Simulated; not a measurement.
Values are calculated unless marked as measured or tabulated.
Code: a radial shooting solver on a logarithmic mesh with Libxc functionals. Model: scalar-relativistic Kohn-Sham, LDA (Slater exchange, Perdew-Wang correlation), spin-polarised, spherical densities, finite nucleus; open shells are filled with parallel spins first (spin-orbit coupling, left out, can overturn this in heavy ions); Fermi nuclear charge, rms radius of each element as measured or else 0.836 A^(1/3) + 0.57 fm. Response by self-consistent Sternheimer equations with the Hartree and adiabatic LDA kernel, the relativistic mass of each level held fixed and spin-orbit coupling left out. For heavy and open-shell atoms this level of theory can miss by tens of per cent. Rank Lu, Sg+, N, Re, Sc, Si, Cf, Eu+, C3+ (NIST ground configurations) by static dipole polarisability, largest first.

Answer. Lu 133.9, Cf 118.4, Sc 114.7, Eu+ 71.49, Re 58.93, Si 41.93, Sg+ 34.99, N 8.191, C3+ 2.999 bohr^3.

Timing: 9 timed runs behind this took 0.09 to 2.4 s of wall time each (median 1.3 s), on one thread (processor not recorded).
